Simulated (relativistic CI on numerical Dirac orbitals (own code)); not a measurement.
## No: what numerical and physical settings do to a radial Dirac CI calculation

Reference input:

```
atom No  Z=102  charge=0  electrons=102
nucleus A=259  rms_radius_fm=5.8989
hamiltonian dirac-coulomb  breit=on  qed=on  c_scale=1
orbitals kli  potential=per-configuration
slater_scale 1
correlation none
mixing on
grid step=0.0125 r_max=323.6
scf mixing=0.4 start=green max_iterations=150 tolerance=2e-08 node_fill=0.05
configurations
  [Rn] 5f14 7s2
  [Rn] 5f14 7s 7p
  [Rn] 5f14 7p2
  [Rn] 5f14 7s 7d
  [Rn] 5f14 6d2
end
```

Computed lowest total energy -36645.86178 Ha, first excitation 15227.9 cm⁻¹, 74 SCF steps. Runs with settings changed; * marks those that are bad on purpose (the QED terms keep the true α when c is scaled):

```csv
Changed,Outcome,Lowest level,ΔE (Ha),First excitation (cm⁻¹),SCF steps,Message
SCF mixing 0.2,converged,7s2 1S_0,-3.02e-08,15227.9,172,
"QED terms off, grid step 0.008, end of the grid at 161.8 bohr",converged,7s2 1S_0,-39.7,15310.9,74,
"speed of light × 2, grid step 0.02",converged,7s2 1S_0,3120,11990.6,63,
"nuclear radius 6.4888 fm, iteration limit 20",converged,7s2 1S_0,6.75,15208.1,74,
nuclear radius 589.8924 fm *,converged,7s2 1S_0,6860,5057.2,62,
end of the grid at 25.89 bohr *,not converged,,,,15,orbital 7s not found
```

With so few configurations and no correlation, terms lie too far apart (by 10 to 50 % near neutrality), their order can be wrong, and levels of other configurations are missing.
